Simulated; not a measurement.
A geometry optimisation was started from the structure below. Al2F4, start arrangement: two intended bridges, planar ring.

```xyz
6

Al     0.0000     0.0000    -1.3350
Al     0.0000     0.0000     1.3350
F      0.0000     0.0000    -3.1150
F      0.0000     0.0000     3.1150
F      1.3833     0.0000     0.0000
F     -1.3833     0.0000     0.0000
```
Charge 0, spin multiplicity 1.

Q: Where does a relaxation with PBE0-D3(BJ)/def2-TZVP, restricted take it?

A: After 7 energy evaluations the energy has fallen by 12.7 kcal/mol and the network of the start is kept, and the end is planar, 6 bonds (2 Al with 3 neighbours, 2 F with 1 neighbour, 2 F with 2 neighbours). The end point (D2h): saddle of order 5, 311i, 270i, 186i, 86i, 85i cm⁻¹ (imaginary values below 40i cm⁻¹ count as noise). The lowest imaginary mode moves mainly Al1, Al2, F6, F5. The symmetry of the start probably held the run here.
Displaced along the imaginary mode, the structure relaxes by a further 39.7 kcal/mol and now the atoms rearrange to a network that is three-dimensional, 7 bonds (2 Al with 4 neighbours, 2 F with 1 neighbour, 2 F with 2 neighbours). Newly counted as bonds: Al1–Al2 (2.79 → 2.30 Å). The end point (C2v): not proven a minimum (small imaginary modes left: 27i cm⁻¹).

Final geometry:
```xyz
6

Al     0.0000    -0.3917    -1.1484
Al     0.0000    -0.3917     1.1484
F      0.0000    -0.0200    -2.7409
F      0.0000    -0.0200     2.7409
F      1.1853     0.4958     0.0000
F     -1.1853     0.4958     0.0000
```

Another start of this set ends 23.9 kcal/mol lower at this level ([F][Al]([F])[Al]([F])[F]; D2d). Bonds are judged by distance (1.2 times the sum of covalent radii, 1.32 for bridging hydrogen, 1.5 where pieces are held stiffly; atoms across a flat four-ring of two O, N, S or halogen bridges, and doubly bridged s-block atoms, are not joined).
